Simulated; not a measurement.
Values are calculated unless marked as measured or tabulated.
F2+, 7 electrons, occupied as [He] 2s2 2p3 (the NIST ground configuration). Level of theory: scalar-relativistic Kohn-Sham, SCAN, spin-unpolarised, spherical densities, finite nucleus; meta-GGA in the generalised Kohn-Sham scheme; Fermi nuclear charge, rms radius 2.8976 fm (a radial shooting solver on a logarithmic mesh with Libxc functionals).

Normalised radial functions P(r) = r R(r), r in bohr:

r	2p
0.006798	0.0011
0.00837	0.0017
0.01022	0.0025
0.01249	0.0037
0.01537	0.0056
0.01878	0.0082
0.02312	0.0122
0.02824	0.0177
0.03449	0.0257
0.04246	0.0376
0.05186	0.0538
0.06335	0.0764
0.07799	0.1087
0.09526	0.1508
0.1164	0.2061
0.1433	0.2801
0.175	0.3683
0.2154	0.4766
0.2631	0.5951
0.3214	0.7205
0.3957	0.8460
0.4833	0.9450
0.5903	1.0042
0.7268	1.0051
0.8877	0.9380
1.084	0.8087
1.335	0.6282
1.63	0.4402
2.007	0.2644
2.452	0.1376
2.995	0.0592

2p: eigenvalue -49.347 eV, 0 radial nodes, <r> = 0.896 bohr, 90 % of the charge inside 1.50 bohr.

Timing: the calculation behind this took 0.09 s of wall time on one thread (processor not recorded).
